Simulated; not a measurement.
Reactions of `C[SiH](C)[NH][AlH2]`.

Calculated with an electronic-structure code (gas phase, PBE0-D4/def2-TZVP geometries, no zero-point term in ΔE). CCSD(T)/CBS adds triple-zeta CCSD(T) − MP2 to the extrapolated MP2 energy (def2 sets, frozen cores). This one scheme is used for every species. Functionals use def2-TZVPP. B3LYP here is the variant with VWN-RPA as its local correlation; programs differ in this. def2 core potentials past Kr. For Br, I outer-core shells are correlated without core-valence functions, which leaves a few kJ/mol of doubt a bond. Scalar relativity is left out up to krypton. Each species was taken in one conformer, which may not be the lowest.

```
                                                                           reaction  B2PLYP (kJ/mol)  B3LYP-D4 (kJ/mol)
       `C[SiH](C)[NH][AlH2]` + `CO[SiH](F)S` → `CO[SiH](F)SC` + `C[SiH2][NH][AlH2]`               54                 51
     `C[SiH](C)[NH][AlH2]` + `[SiH3]O[Si]S` → `CS[Si]O[SiH3]` + `C[SiH2][NH][AlH2]`               54                 52
                        `C[SiH](C)[NH][AlH2]` + HBr → `C[SiH](C)Br` + `[NH2][AlH2]`              -48                -46
`C[SiH](C)[NH][AlH2]` + `F[SiH2][SiH2]F` → `C[SiH](C)[SiH2]F` + `F[SiH2][NH][AlH2]`              -28                -27
                          `C[SiH](C)[NH][AlH2]` + HI → `C[SiH](C)I` + `[NH2][AlH2]`              -37                -35
                                   `C[SiH](C)[NH][AlH2]` → `C[Si]C` + `[NH2][AlH2]`              285                286
         `C[SiH](C)[NH][AlH2]` + `S[SiH2]Cl` → `C[SiH](C)S[SiH2]Cl` + `[NH2][AlH2]`              -10                -18
                                    `C[SiH](C)[NH][AlH2]` → `[CH3][AlH][NH]C[SiH3]`              154                151
                                   `C[SiH](C)[NH][AlH2]` → `C[NH][Al]([CH3])[SiH3]`              133                130
                                   `C[SiH](C)[NH][AlH2]` → `C[NH][AlH2]` + `C[SiH]`              371                370
```

Task: Give the CCSD(T)/CBS values in the same order. (Best estimate.)

Result: The calculation gave: 55, 56, -48, -28, -41, 293, -17, 158, 136, 382 kJ/mol.

Largest T1 diagnostic: 0.015, for `[SiH3]O[Si]S`.

Wall times of runs on species here (2 to 15 atoms): PBE0-D4/def2-TZVPP single point (21 runs), 0.35 to 12 s each on 2 to 4 threads, plus one NVIDIA H100 GPU for 2 of the runs; B3LYP-D4/def2-TZVPP single point (21 runs), 0.4 to 14 s each on 2 to 4 threads, plus one NVIDIA H100 GPU for 2 of the runs; CCSD(T)/def2-TZVPP single point (21 runs), 0.8 s to 24 min each on 2 to 4 threads, plus one NVIDIA H100 GPU for 4 of the runs; PBE0-D4/def2-TZVP vibrational analysis (15 runs), 3.5 s to 6.3 min each on 2 to 4 threads. They ran on various AMD EPYC, Arm Neoverse and Intel Xeon processors (where recorded). Some hosts and some GPUs were shared, and the program was a development build.
